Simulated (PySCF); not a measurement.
Method: PySCF with B3LYP-D3(BJ)/def2-TZVP // PBE0-D4/def2-TZVP. Gas-phase values, no solvent. One relaxed conformer stands for a flexible species; it need not be the lowest. B3LYP has the VWN-RPA correlation part, as in Gaussian. Delta-SCF ions had no search for a lower state. Excitations are Tamm–Dancoff values on a coarser integration grid. The basis has no diffuse functions, so Rydberg states are missing or too high.

Reference species (SMILES): `N[SiH2][SiH2]N` (neutral, multiplicity 1).

The T1 excitation (TDA) is 5.12 eV and the S1 excitation (TDA) is 5.51 eV. The S1 oscillator strength is 0.011. The vertical ionisation energy (Delta-SCF) is 8.93 eV.

Changed species: `N[SiH2]N[SiH3]`.

### Question
Predict the effect on the T1 excitation (TDA), S1 excitation (TDA), S1 oscillator strength and vertical ionisation energy (Delta-SCF).

### Answer
the T1 excitation (TDA) rises by 0.84 eV, to 5.96 eV; the S1 excitation (TDA) rises by 0.78 eV, to 6.29 eV; the S1 oscillator strength stays essentially unchanged; the vertical ionisation energy (Delta-SCF) goes up by 0.28 eV, to 9.21 eV.
